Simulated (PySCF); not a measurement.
A survey of ¹⁷O NMR shifts

- σ from GIAO-PBE0/pcSseg-1
- GFN2-xTB geometry
- run in PySCF 2.14.0 with density-fitted response routines
- single conformer, no solvent, averaged over atoms made equivalent by symmetry, fast rotation or ring inversion, non-relativistic Hamiltonian

Shieldings were converted by a linear fit to measured shifts: ¹⁷O: δ = 266.70 − 0.911σ (rms 10.7 ppm, 155 shifts, 12.2 ppm with the 3 outliers that the fit left out vs liquid water, solution or neat liquid). Occasional misses reach two or three times the rms, and more in compound classes unlike the fitted ones.

Problem. Give the ¹⁷O shifts of `C#C[SiH2]O[Si@H](O)O[SiH3]`, `C=C(OC)C(=O)O[SiH3]`, `C[SiH2][Si@@](O)([SiH3])O[SiH3]`, `O[Si@@]([SiH3])(C[SiH3])O[SiH3]`, `C=CO[Si@](N)(O)[SiH3]`.

Solution. 
```tsv
compound	environment	δ (ppm)
[CH:1]#[C:2][SiH2:3][O:4][Si@H:5]([OH:6])[O:7][SiH3:8]	O4: oxygen bonded to 2 Si	25.6
[CH:1]#[C:2][SiH2:3][O:4][Si@H:5]([OH:6])[O:7][SiH3:8]	O6: oxygen bonded to Si, H	12.6
[CH:1]#[C:2][SiH2:3][O:4][Si@H:5]([OH:6])[O:7][SiH3:8]	O7: oxygen bonded to 2 Si	6.4
[CH2:1]=[C:2]([O:3][CH3:4])[C:5](=[O:6])[O:7][SiH3:8]	O6: carbonyl oxygen	346.1
[CH2:1]=[C:2]([O:3][CH3:4])[C:5](=[O:6])[O:7][SiH3:8]	O7: oxygen bonded to C, Si	120.6
[CH2:1]=[C:2]([O:3][CH3:4])[C:5](=[O:6])[O:7][SiH3:8]	O3: ether oxygen	67.4
[CH3:1][SiH2:2][Si@@:3]([OH:4])([SiH3:5])[O:6][SiH3:7]	O4: oxygen bonded to Si, H	24.8
[CH3:1][SiH2:2][Si@@:3]([OH:4])([SiH3:5])[O:6][SiH3:7]	O6: oxygen bonded to 2 Si	21.5
[OH:1][Si@@:2]([SiH3:3])([CH2:4][SiH3:5])[O:6][SiH3:7]	O1: oxygen bonded to Si, H	23.4
[OH:1][Si@@:2]([SiH3:3])([CH2:4][SiH3:5])[O:6][SiH3:7]	O6: oxygen bonded to 2 Si	15.1
[CH2:1]=[CH:2][O:3][Si@:4]([NH2:5])([OH:6])[SiH3:7]	O3: oxygen bonded to C, Si	106.3
[CH2:1]=[CH:2][O:3][Si@:4]([NH2:5])([OH:6])[SiH3:7]	O6: oxygen bonded to Si, H	30.7
```

Problem. Match the shifts 337.4, -3.0, -41.7 ppm to `C=C(CCl)C(N)=O`, `ClC(Cl)C1COC1`, `COCc1ccc(S)s1`.

Solution. 337.4: C=C(CCl)C(N)=O (amide-type carbonyl oxygen); -3.0: COCc1ccc(S)s1 (ether oxygen); -41.7: ClC(Cl)C1COC1 (ether oxygen).

In solution the two oxygens of a carboxylic acid give one averaged line by proton exchange, and hydrogen bonding shields acid and N–H amide carbonyl oxygens by tens of ppm; neither is in these numbers.

Time and hardware: 8 timed runs behind this (PBE0/pcSseg-1 NMR shielding; inputs of 13 to 19 atoms) needed 32 s to 1.9 min of wall time each (median 48 s), on one thread of various Arm Neoverse and Intel Xeon processors (where recorded). Some hosts were shared, so the times are rough.
